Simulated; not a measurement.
Values are calculated unless marked as measured or tabulated.
Species: Th LXXXII. Configuration: [He] 2s2 2p3 3s2 (not the ground configuration). Code: a radial shooting solver on a logarithmic mesh with Libxc functionals. Model: Dirac Kohn-Sham, BLYP, spin-unpolarised, spherical densities, finite nucleus; open shells fill j = l - 1/2 first; Fermi nuclear charge, rms radius 5.7848 fm.

Unscreened Slater integrals over Kohn-Sham orbitals (cm^-1). Large and small components are both included.

F0(3s1/2,3s1/2): 1432600
F0(3s1/2,2p3/2): 1860000
G1(3s1/2,2p3/2): 196340
F0(3s1/2,2p1/2): 1929200
G1(3s1/2,2p1/2): 202000
F0(3s1/2,2s1/2): 1858300
G0(3s1/2,2s1/2): 189690
F0(2p3/2,2p3/2): 3595600
F2(2p3/2,2p3/2): 1713000
F0(2p3/2,2p1/2): 3910500
G2(2p3/2,2p1/2): 1624600
F0(2p3/2,2s1/2): 3512200
G1(2p3/2,2s1/2): 1983000
F0(2p1/2,2p1/2): 4362000
F0(2p1/2,2s1/2): 3815600
G1(2p1/2,2s1/2): 1880700
F0(2s1/2,2s1/2): 3495100

Time and hardware: the calculation behind this took 0.05 s of wall time on one thread (processor not recorded).
